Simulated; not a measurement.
Molecule: AsH, net charge 0, triplet state. 
Coordinates optimised at B3LYP-D3(BJ)/def2-TZVP:
SMILES: [AsH]
```xyz
2

As     0.0000     0.0000    -0.0452
H      0.0000     0.0000     1.4904
```
Charge 0, spin multiplicity 3.

Basis-set convergence of Hartree-Fock and MP2 correlation energies (hartree) with the program. Correlated levels leave the core frozen; radicals and triplets are spin-unrestricted; no spin-orbit term is included. Frozen are the shells of the preceding noble gas and the d and f shells that filled before the atom's block. Non-relativistic.

```csv
basis,functions,E(HF),"E(corr, MP2)"
def2-SVP,37,-2234.48531,-0.07539
def2-TZVPP,62,-2234.76411,-0.09631
def2-QZVPP,119,-2234.80953,-0.10366
```

### Question
Extrapolate the correlation energy of the two largest sets (X = 3 and 4) as X^-3.

### Answer
E(corr) = (64·(-0.10366) - 27·(-0.09631))/37 = -0.1090 Eh, an estimate of the basis-set limit. The largest set recovers 95.1 % of it.
